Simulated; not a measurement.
The gradient vanishes at this geometry of SiF(CH3).

```xyz
6

Si    -0.7802     0.0000     1.2088
F      0.5983     0.0000     2.1001
C     -0.0399     0.0000    -0.5442
H      1.0589     0.0000    -0.5733
H     -0.4184    -0.8796    -1.0957
H     -0.4184     0.8796    -1.0957
```
Charge 0, spin multiplicity 1.

**Question.** Is this stationary point a minimum or a saddle point for PBE/def2-TZVP, restricted as run? Give the evidence from the Hessian.

**Answer.** First-order saddle, 84i cm⁻¹. Harmonic wavenumbers (cm⁻¹): 84i, 273, 550, 608, 706, 795, 1192, 1374, 1379, 2936, 3002, 3056. The lowest imaginary mode moves mainly H6, H5, H4. Stepping along it and relaxing lowers the energy by 0.33 kcal/mol: the bonds are kept, in a shape that is bent, 98° (that point against this one: another conformation, F–Si–C–H torsions 58/59/180° against 0/123°), and the point group is then Cs (minimum).
